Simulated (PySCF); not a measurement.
Field gradients from PBE0/pcSseg-1 densities (PySCF, non-relativistic) at GFN2-xTB geometries, isolated species, one conformer each; χzz is the principal value of largest magnitude, with Q(14N) = 0.02044 b. GFN2-xTB bond lengths can be off by several hundredths of an ångström, more for odd bonds, and the gradients follow them. The small basis limits the accuracy of the gradients.

**Question.** These 14N couplings (χzz in MHz, η) are listed in rising order: (-5.836, 0.11); (-5.485, 0.11); (-4.854, 0.42); (-4.470, 0.30); (-3.467, 0.47). Assign them to: the nitrogen bridging silicon atoms of `C[C@@H](F)[C@@H]1CC[Si@@H]1N[SiH3]`; N5 (silicon-bound nitrogen) in `[CH2:1]=[CH:2][CH2:3][Si@@:4]([NH2:5])([SH:6])[NH:7][SiH2:8][CH3:9]`; N8 (silicon-bound nitrogen) in `[CH3:1][NH:2][Si@@H:3]1[CH2:4][CH2:5][Si@@H:6]([SH:7])[NH:8][CH2:9]1`; the secondary amine nitrogen of `CCO[Si](O)(O)[C@H]1CCN1`; the primary amine nitrogen of `NC[C@@H]([SiH3])[SiH2]/C=C/CF`.

**Answer.** -5.836 MHz, η 0.11: the secondary amine nitrogen of `CCO[Si](O)(O)[C@H]1CCN1`; -5.485 MHz, η 0.11: the primary amine nitrogen of `NC[C@@H]([SiH3])[SiH2]/C=C/CF`; -4.854 MHz, η 0.42: N8 (silicon-bound nitrogen) in `[CH3:1][NH:2][Si@@H:3]1[CH2:4][CH2:5][Si@@H:6]([SH:7])[NH:8][CH2:9]1`; -4.470 MHz, η 0.30: N5 (silicon-bound nitrogen) in `[CH2:1]=[CH:2][CH2:3][Si@@:4]([NH2:5])([SH:6])[NH:7][SiH2:8][CH3:9]`; -3.467 MHz, η 0.47: the nitrogen bridging silicon atoms of `C[C@@H](F)[C@@H]1CC[Si@@H]1N[SiH3]`.

All sites together:

```tsv
nucleus	site	Vzz (au)	η	χzz (MHz)
14N	the nitrogen bridging silicon atoms of C[C@@H](F)[C@@H]1CC[Si@@H]1N[SiH3]	-0.722	0.47	-3.467
14N	N5 (silicon-bound nitrogen) in [CH2:1]=[CH:2][CH2:3][Si@@:4]([NH2:5])([SH:6])[NH:7][SiH2:8][CH3:9]	-0.931	0.30	-4.470
14N	N8 (silicon-bound nitrogen) in [CH3:1][NH:2][Si@@H:3]1[CH2:4][CH2:5][Si@@H:6]([SH:7])[NH:8][CH2:9]1	-1.011	0.42	-4.854
14N	the secondary amine nitrogen of CCO[Si](O)(O)[C@H]1CCN1	-1.215	0.11	-5.836
14N	the primary amine nitrogen of NC[C@@H]([SiH3])[SiH2]/C=C/CF	-1.142	0.11	-5.485
```

Run times: 5 timed runs behind this (PBE0/pcSseg-1 NMR shielding; inputs of 23 atoms) took 1.7 to 2.3 min of wall time each (median 1.7 min), on one thread of Arm Neoverse N1 or Intel Xeon at 2.7 GHz. The hosts were shared with other jobs, which can slow a run.
